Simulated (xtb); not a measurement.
hexafluorodisilane (F₆Si₂), singlet, geometry from GFN2-xTB, atoms displaced at random by about 0.02 Å a coordinate.

Input for xtb:
```
$ xtb mol.xyz --gfn 2 --opt --json

# file mol.xyz
8

F      1.90562919    -0.26883482    -1.24609302
Si     1.12625664    -0.04628645     0.13977556
F      1.77191675     1.24830803     0.78975783
F      1.60064072    -1.23885275     1.03496053
Si    -1.09093663     0.09337238    -0.12900022
F     -1.63783176     1.24608069    -1.00226573
F     -1.70173985    -1.25329663    -0.75680136
F     -1.90806767     0.26468736     1.20946621
```

Q: What does this run give for the total energy at the end of the optimisation, HOMO-LUMO gap?

A: 
```json
{
 "total_energy_at_the_end_of_the_optimisation": "-32.2320 Eh",
 "HOMO-LUMO gap": "6.26 eV"
}
```
